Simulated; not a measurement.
`C[Si](S)(Cl)Cl` + `CCC(C)C#N` → `C[Si](Cl)(Cl)C#N` + `CCC(C)S`  (formal exchange of groups at the Si–S bond)

Computed with an electronic-structure code on PBE0-D4/def2-TZVP structures; ΔE is electronic, products minus reactants. CCSD(T)/CBS adds triple-zeta CCSD(T) − MP2 to the extrapolated MP2 energy (def2 sets, frozen cores). One conformer a species, not always the lowest.

```
           species  MP2/def2-TZVPP energy (Eh)
  `C[Si](S)(Cl)Cl`                 -1646.73547
       `CCC(C)C#N`                  -250.16194
`C[Si](Cl)(Cl)C#N`                 -1341.08186
         `CCC(C)S`                  -555.78902
```

Work out ΔE.

ΔE = (-1341.08186) + (-555.78902) − (-1646.73547) − (-250.16194) = 0.02653 Eh = +0.72 eV. CCSD(T)/CBS gives +0.72 eV.

What do rigid-rotor, harmonic-oscillator terms from PBE0-D4/def2-TZVP frequencies (298.15 K, 1 bar) make of the CCSD(T)/CBS value? (Estimate.)

The program gave: ΔZPE = -0.02 eV, ΔH = +0.70 eV, ΔS = 1 J/(mol·K), ΔG = +0.70 eV.

Largest T1 diagnostic among the species: 0.011.

From PBE to PBE0 (25 % exact exchange), in def2-TZVPP and without D4, ΔE moves by +0.03 eV. In def2-TZVPP, CCSD(T) changes the Hartree–Fock value by −0.10 eV (the triples alone add −0.02 eV) and MP2 changes it by −0.08 eV. Leaving LDA and LC-ωPBE aside and taking each functional with its dispersion term where it has one, the values, not all of them listed here, spread over 0.11 eV, from BLYP-D4 to HSE06-D4. LDA lies +0.04 eV from PBE without D4.

Wall-clock times of runs on species here (9 to 15 atoms): BLYP-D4/def2-TZVPP single point (4 runs), 2.2 to 20 s each on 2 to 4 threads, plus one NVIDIA H100 GPU for one of the runs; PBE0-D4/def2-TZVP vibrational analysis (4 runs), 79 s to 4.7 min each on 2 to 4 threads, plus one NVIDIA H100 GPU for 2 of the runs. They ran on various AMD EPYC, Arm Neoverse and Intel Xeon processors. The hosts and some GPUs were shared, so the times are rough. The program was a development build.
